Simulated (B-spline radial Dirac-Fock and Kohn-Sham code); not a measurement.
# M3 emission of Cf⁵⁺

System: californium as Cf⁵⁺ in the configuration [Rn] 5f7, inside a Watson sphere of charge -5 and radius 1.8 Å (a model of the Madelung potential; inside it an electron's potential energy is raised by 40.0 eV).

Method: independent-particle rates on relativistic LDA orbitals of the hole state (multipoles up to L = 3, Coulomb Auger matrix elements, transition energies from Dirac-Fock). Computed with a radial B-spline solver.

```tsv
line	multipole	energy (eV)	rate (s⁻¹)	share (%)
M3-M4	E1	640.2	2.79e+11	0.0891
M3-M5	E1	876.9	6.95e+12	2.22
M3-N1	E1	3305.5	4.92e+13	15.7
M3-N2	E2	3496.4	1.81e+11	0.0577
M3-N3	E2	3829.6	1.54e+11	0.0492
M3-N4	E1	4130.6	2.27e+13	7.26
Mγ	E1	4190.4	1.67e+14	53.5
M3-N6	E2	4588.5	4.73e+11	0.151
M3-N7	E2	4604.3	2.81e+12	0.899
M3-O1	E1	4705.8	1.31e+13	4.18
M3-O4	E1	4989.2	5.42e+12	1.73
M3-O5	E1	5001.9	4.11e+13	13.1
M3-P1	E1	5076.7	2.93e+12	0.936
M3-O7	E2	5131.8	1.42e+11	0.0455
```

The listed lines hold 100.0 % of the radiative rate. The radiative width is 0.206 eV in the length form and 0.205 eV in the velocity form; the two differ because the transition energies are not eigenvalue differences of the potential that gave the orbitals.
